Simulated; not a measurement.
Og I, configuration [Rn] 5f14 6d10 7s1.5 7p6 7d0.5 (fractional occupations, a model configuration). Calculated with a radial shooting solver on a logarithmic mesh with Libxc functionals: scalar-relativistic Kohn-Sham, SCAN, spin-polarised, spherical densities, finite nucleus; open shells are filled with parallel spins first (spin-orbit coupling, left out, can overturn this in heavy ions); meta-GGA in the generalised Kohn-Sham scheme; Fermi nuclear charge, rms radius 6.14 fm (estimated from 0.836 A^(1/3) + 0.57 fm).

Radial electron density D(r) = 4 pi r^2 rho(r):

| r (bohr) | D(r) (e/bohr) | spin D(r) |
|---|---|---|
| 0.001286 | 116.4 | 0.00409 |
| 0.001858 | 148.8 | 0.00478 |
| 0.002685 | 177.8 | 0.00488 |
| 0.003879 | 194.2 | 0.00394 |
| 0.005604 | 189.6 | 0.00194 |
| 0.008097 | 168.2 | 0.000271 |
| 0.0117 | 157.9 | 0.00177 |
| 0.0169 | 192.0 | 0.00731 |
| 0.02442 | 245.9 | 0.00899 |
| 0.03529 | 236.3 | 0.000736 |
| 0.05099 | 198.4 | 0.00524 |
| 0.07367 | 243.9 | 0.0165 |
| 0.1064 | 220.5 | -0.000775 |
| 0.1526 | 178.1 | 0.0291 |
| 0.2204 | 190.0 | -0.00127 |
| 0.3185 | 93.95 | 0.0601 |
| 0.4601 | 88.78 | -0.00618 |
| 0.6648 | 53.57 | 0.131 |
| 0.9606 | 29.01 | 0.000104 |
| 1.388 | 13.91 | 0.346 |
| 2.005 | 6.130 | 0.348 |
| 2.897 | 2.565 | 0.0576 |
| 4.186 | 0.5101 | -0.00233 |
| 6.048 | 0.04705 | 0.0172 |
| 8.739 | 0.02893 | 0.0286 |
| 12.63 | 0.03461 | 0.0346 |
| 18.24 | 0.02186 | 0.0219 |
| 26.36 | 0.003048 | 0.00305 |

D(r) has 6 maxima, at r = 0.00434, 0.0282, 0.0837, 0.195, 0.446, 12.4 bohr, and minima at 0.0110, 0.0506, 0.142, 0.365, 7.63 bohr, inside which lie 1.76, 10.38, 30.18, 62.69, 117.58 electrons.

The run behind this took 0.54 s of wall time on one thread (processor not recorded).
